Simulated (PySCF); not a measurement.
Lewis adducts of Al(H)3. Gas-phase values, no solvent. One relaxed conformer stands for each flexible species; it need not be the lowest. Strings in code marks are SMILES.

The S1–T1 gap (TDA) from two functionals at the same geometries (B3LYP-D3(BJ)/def2-SVP), both in PySCF: PBE-D3(BJ)/def2-TZVP and B3LYP-D3(BJ)/def2-TZVP. B3LYP has the VWN-RPA correlation part, as in Gaussian. Excitations are Tamm–Dancoff values on a coarser integration grid. The basis has no diffuse functions, so Rydberg states are missing or too high.

| species | PBE-D3(BJ)/def2-TZVP (eV) | B3LYP-D3(BJ)/def2-TZVP (eV) |
|---|---|---|
| adduct with NH3 ([Al(H)3(NH3)]) | 0.14 | 0.17 |
| adduct with O(CH3)2 ([Al(H)3(O(CH3)2)]) | 0.27 | 0.34 |
| adduct with CH3OH | 0.18 | 0.22 |
| adduct with S(CH3)2 | 0.10 | 0.51 |

Over these rows, drawn at random from the members with no instability flagged (it was tested for open shells, ions and some series alone), PBE minus B3LYP-D3(BJ): mean -0.14 eV, from -0.41 eV to -0.03 eV.
